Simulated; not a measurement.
Reactions of CH8GaNSi, SMILES `C[SiH2][GaH][NH2]`.

Gas-phase electronic energies from the program, PBE0-D4/def2-TZVP geometries. CCSD(T)/CBS adds triple-zeta CCSD(T) − MP2 to the extrapolated MP2 energy (def2 sets, frozen cores). This one scheme is used for every species, atoms too. For atomizations the MP2-based limit and the directly extrapolated one differ by several kJ/mol either way, and by 10 to 25 for some Ge, Se and Sn compounds, so smaller differences from it don't rank the levels. Functionals use def2-TZVPP. Open shells (•) are unrestricted, without spin–orbit coupling. Spin–orbit coupling would lower the free atoms: a little for C, Si; clearly for Ga. For Ga, Ge outer-core shells are correlated without core-valence functions, so the limit isn't a true one: a few kJ/mol of doubt a bond, and 10 to 20 or more in all where bonds break to atoms. Scalar relativity is left out up to krypton. One conformer a species, not always the lowest.

```
                                                                     reaction  CCSD(T)/CBS(def2) (eV)
                    `C[SiH2][GaH][NH2]` + NH₃ → `[NH2][GaH][NH2]` + `C[SiH3]`                       ?
                             `C[SiH2][GaH][NH2]` → C• + Ga• + 8 H• + N• + Si•                       ?
                             `C[SiH2][GaH][NH2]` + H₂ → `C[SiH2][GaH2]` + NH₃                    0.44
                   `C[SiH2][GaH][NH2]` + `BCS` → `BCS[SiH2]C` + `[NH2][GaH2]`                   -0.48
`C[SiH2][GaH][NH2]` + `C[NH][GeH3]` → `C[SiH2][NH][GeH3]` + `[CH3][GaH][NH2]`                   -1.27
                                       `C[SiH2][GaH][NH2]` → `CN[SiH2][GaH2]`                    1.07
       `C[SiH2][GaH][NH2]` + `C[SiH2]O` → `[NH2][GaH][OH]` + `C[SiH2][SiH2]C`                       ?
                         `C[SiH2][GaH][NH2]` + HCl → `C[SiH2][GaH][Cl]` + NH₃                   -0.80
                               `C[SiH2][GaH][NH2]` → `[NH2][GaH2]` + `C[SiH]`                    2.60
                   `C[SiH2][GaH][NH2]` + `CSS` → `C[SiH2]SSC` + `[NH2][GaH2]`                   -0.53
```

Problem. Fill in the missing values. (An estimate is asked.)

Solution. The calculation gave: `C[SiH2][GaH][NH2]` + NH₃ → `[NH2][GaH][NH2]` + `C[SiH3]`: -0.24 eV; `C[SiH2][GaH][NH2]` → C• + Ga• + 8 H• + N• + Si•: +39.78 eV; `C[SiH2][GaH][NH2]` + `C[SiH2]O` → `[NH2][GaH][OH]` + `C[SiH2][SiH2]C`: +0.51 eV.

Largest T1 diagnostic: 0.014, for `[NH2][GaH2]`.

Wall-clock times of runs on species here (2 to 14 atoms): PBE0-D4/def2-TZVPP single point (21 runs), 0.05 to 8.5 s each on 2 to 4 threads, plus one NVIDIA H100 GPU for one of the runs; PBE0-D4/def2-TZVP relaxation (21 runs), 0.15 s to 2.5 min each on 2 to 4 threads, plus one NVIDIA H100 GPU for 2 of the runs; CCSD(T)/def2-TZVPP single point (21 runs), 0.1 s to 7.2 min each on 2 to 4 threads, plus one NVIDIA H100 GPU for 3 of the runs; PBE0-D4/def2-TZVP vibrational analysis (20 runs), 0.15 s to 4.6 min each on 2 to 4 threads, plus one NVIDIA H100 GPU for 2 of the runs. They ran on various AMD EPYC, Arm Neoverse and Intel Xeon processors (where recorded). Some hosts and some GPUs were shared, and the program was a development build.
